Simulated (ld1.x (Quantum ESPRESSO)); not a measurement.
# Scattering properties, PAW potential for niobium (Nb)

Nb (Z = 41), PAW, made with ld1.x (Quantum ESPRESSO) 7.5 (PW91, scalar-relativistic). Core [Ar] 3d10 4s2, reference 4p6 4d3.5 5s0 5p0 (charge +1.5). Waves: 5s (bound, empty): rcut 2.35, rcutus 2.50 bohr; 5s channel at 0.5 Ry: rcut 2.35, rcutus 2.50 bohr; 4p (bound): rcut 1.85, rcutus 2.05 bohr; 5p (bound, empty): rcut 1.85, rcutus 2.05 bohr; 4d (bound): rcut 1.65, rcutus 2.20 bohr; 4d channel at 3 Ry: rcut 1.65, rcutus 2.20 bohr. Local part: all-electron potential smoothed inside 2.00 bohr (lloc = -2). Core correction: Bessel-smoothed model core, default radius (core density twice the valence density). Augmentation charge: PSQ, inside the norm-conserving radii.

The phase is arctan(r·u′/u) with u = r·R(r), unwrapped; energies in Ry, scanned from -5 to 5 Ry. A pole is an energy at which the radial function vanishes at the test radius. The pseudo phase is shifted by a multiple of π to meet the all-electron one at the reference energy, and phase errors are pseudo minus all-electron; the curves can meet again beyond the range given. Levels narrower than the energy grid can be missing from the lists of poles.

**Question.** For each channel, where are the poles, and over which energies does the pseudopotential scatter like the atom?

**Answer.**

```tsv
channel	radius (bohr)	reference energy (Ry)	poles, all-electron	poles, pseudo	unbroken range about the reference energy with phases within 0.05 rad	phase error 1 Ry above the reference energy (rad)
s	2.70	-0.96	1.80	1.67	-4.9 to 0.0	-0.039
p	2.70	-0.65	-3.29, 3.00	-3.29, 2.92	the whole range	-0.003
d	2.70	-1.03	-0.52	-0.52	the whole range	+0.002
```

The ghost test of this file was not conclusive. Its overlap operator is not positive definite in a basis up to 400 Ry (lowest eigenvalue s -0.09), so the file is unfit for use: the generalised eigenproblem breaks down once the basis is large enough, and its test numbers describe a broken file.

Phases in the p channel:

```
E (Ry)  all-electron  pseudo
 -5.00         1.363   1.363
 -4.74         1.351   1.351
 -4.48         1.335   1.335
 -4.22         1.312   1.312
 -3.96         1.270   1.270
 -3.70         1.149   1.149
 -3.44        -1.008  -1.008
 -3.18        -1.659  -1.659
 -2.92        -1.740  -1.740
 -2.66        -1.780  -1.780
 -2.40        -1.812  -1.812
 -2.14        -1.843  -1.843
 -1.88        -1.876  -1.876
 -1.62        -1.916  -1.916
 -1.36        -1.966  -1.966
 -1.10        -2.034  -2.034
 -0.84        -2.133  -2.133
 -0.58        -2.288  -2.288
 -0.32        -2.553  -2.553
 -0.06        -3.001  -3.002
  0.20        -3.562  -3.565
  0.46        -3.984  -3.987
  0.72        -4.229  -4.232
  0.98        -4.375  -4.378
  1.24        -4.468  -4.471
  1.50        -4.533  -4.537
  1.76        -4.581  -4.585
  2.02        -4.619  -4.622
  2.28        -4.649  -4.653
  2.54        -4.675  -4.679
  2.80        -4.697  -4.703
  3.06        -4.717  -4.724
  3.32        -4.735  -4.744
  3.58        -4.753  -4.763
  3.84        -4.771  -4.783
  4.10        -4.788  -4.804
  4.36        -4.806  -4.826
  4.62        -4.826  -4.853
  4.88        -4.848  -4.884
```

Cost: the calculation behind this took 6.4 s on one thread (processor not recorded).
